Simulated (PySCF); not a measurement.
Compound: C₄H₁₃ClSi₃.
Atom-mapped SMILES: `[CH2:1]=[C:2]([CH3:3])[SiH2:4][C@H:5]([SiH3:6])[SiH2:7][Cl:8]` (hydrogens: H9, H10 on C1; H11, H12, H13 on C3; H14, H15 on Si4; H16 on C5; H17, H18, H19 on Si6; H20, H21 on Si7)

Geometry (PBE0-D3(BJ)/def2-SVP, Å), atoms numbered from 1 in this order:
```xyz
21
C4H13ClSi3 angstrom
C      0.680   -0.455    4.415
C     -0.058    0.511    3.849
C      0.239    1.969    4.061
Si    -1.514    0.006    2.768
C     -3.159    0.001    3.711
Si    -4.599   -0.235    2.505
Si    -3.395    1.498    4.793
Cl    -5.346    1.544    5.511
H      1.527   -0.221    5.072
H      0.477   -1.518    4.245
H      1.105    2.114    4.726
H      0.452    2.471    3.103
H     -0.616    2.506    4.504
H     -1.644    0.957    1.617
H     -1.280   -1.374    2.246
H     -3.132   -0.878    4.381
H     -4.988    1.087    1.927
H     -4.171   -1.128    1.383
H     -5.775   -0.852    3.183
H     -3.183    2.753    4.015
H     -2.493    1.476    5.979
```

The calculation used PBE0-D3(BJ)/def2-SVP geometry optimisation, gas phase in PySCF 2.14.0.

Take the most abundant isotopes and a rigid rotor. The values belong to one conformer with, in the numbering `[CH2:1]=[C:2]([CH3:3])[SiH2:4][C@H:5]([SiH3:6])[SiH2:7][Cl:8]`, C1–C2–Si4–C5 96°, C2–Si4–C5–Si6 171°, Si4–C5–Si7–Cl8 170°.

Problem. What are A, B and C (cm⁻¹)?

Solution. Ia = 363.15, Ib = 882.25, Ic = 1132.15 u·Å²; 505379 MHz·u·Å²/I gives 1392, 572.8 and 446.4 MHz, that is A = 0.04642, B = 0.01911, C = 0.01489 cm⁻¹.

Problem. Classify the top.

Solution. An asymmetric top; Ray's κ = -0.732.

Problem. What does the inertial defect say?

Solution. Not planar: Δ = Ic − Ia − Ib = -113.25 u·Å². For a rigid frame Δ = −2 Σ m c², so Σ m c² = 56.62 u·Å² lies off the ab plane: 22.66 from hydrogen and 33.96 from heavier atoms. The atom farthest from that plane is 1.95 Å away.

Problem. List the rotational levels J(Ka,Kc) to J = 5 (MHz).

Solution. Above 0(0,0):
J = 1: 1(0,1) 1019, 1(1,1) 1838, 1(1,0) 1964
J = 2: 2(0,2) 3044, 2(1,2) 3750, 2(1,1) 4129, 2(2,1) 6586, 2(2,0) 6599
J = 3: 3(0,3) 6049, 3(1,3) 6610, 3(1,2) 7368, 3(2,2) 9644, 3(2,1) 9710, 3(3,1) 14062, 3(3,0) 14063
J = 4: 4(0,4) 9998, 4(1,4) 10409, 4(1,3) 11667, 4(2,3) 13710, 4(2,2) 13903, 4(3,2) 18163, 4(3,1) 18170, 4(4,1) 24316, 4(4,0) 24316
J = 5: 5(0,5) 14861, 5(1,5) 15139, 5(1,4) 17010, 5(2,4) 18776, 5(2,3) 19203, 5(3,3) 23297, 5(3,2) 23322, 5(4,2) 29442, 5(4,1) 29442, 5(5,1) 37352, 5(5,0) 37352
Those of J = 1 are B + C, A + C and A + B.

Problem. Predict some low-J microwave lines.

Solution. The dipole components are |μa| = 2.06 D, |μb| = 0.31 D, |μc| = 0.40 D. The squared components, which scale the intensities, stand as 1.00 : 0.02 : 0.04 (a : b : c). Some lines, for components of 0.1 D or more:

| type | branch | J(Ka,Kc) | MHz | lower level (cm⁻¹) |
| --- | --- | --- | --- | --- |
| a | Q | 2(1,1) ← 2(1,2) | 379 | 0.125 |
| c | Q | 2(1,2) ← 2(0,2) | 706 | 0.102 |
| c | Q | 1(1,1) ← 1(0,1) | 819 | 0.034 |
| b | Q | 1(1,0) ← 1(0,1) | 945 | 0.034 |
| a | R | 1(0,1) ← 0(0,0) | 1019 | 0.000 |
| b | Q | 2(1,1) ← 2(0,2) | 1085 | 0.102 |
| b | R | 2(0,2) ← 1(1,1) | 1206 | 0.061 |
| b | R | 1(1,1) ← 0(0,0) | 1838 | 0.000 |
| a | R | 2(1,2) ← 1(1,1) | 1912 | 0.061 |
| c | R | 1(1,0) ← 0(0,0) | 1964 | 0.000 |
| a | R | 2(0,2) ← 1(0,1) | 2025 | 0.034 |
| a | R | 2(1,1) ← 1(1,0) | 2165 | 0.066 |
| c | Q | 2(2,1) ← 2(1,1) | 2456 | 0.138 |
| b | Q | 2(2,0) ← 2(1,1) | 2470 | 0.138 |
| b | R | 2(1,2) ← 1(0,1) | 2731 | 0.034 |
| b | Q | 2(2,1) ← 2(1,2) | 2836 | 0.125 |
| c | R | 2(1,1) ← 1(0,1) | 3110 | 0.034 |
| b | R | 2(2,1) ← 1(1,0) | 4621 | 0.066 |
| c | R | 2(2,0) ← 1(1,0) | 4635 | 0.066 |
| c | R | 2(2,1) ← 1(1,1) | 4748 | 0.061 |
| b | R | 2(2,0) ← 1(1,1) | 4761 | 0.061 |

No frequency check. Zero-point vibration and centrifugal distortion are left out. A rigid rotor knows nothing of internal rotation, which can split or shift real lines. Quadrupole hyperfine structure (35Cl) is left out.

Run time: the PBE0-D3(BJ)/def2-SVP geometry optimisation behind this (21 atoms in its input) took 8.7 min of wall time on one thread (processor not recorded).
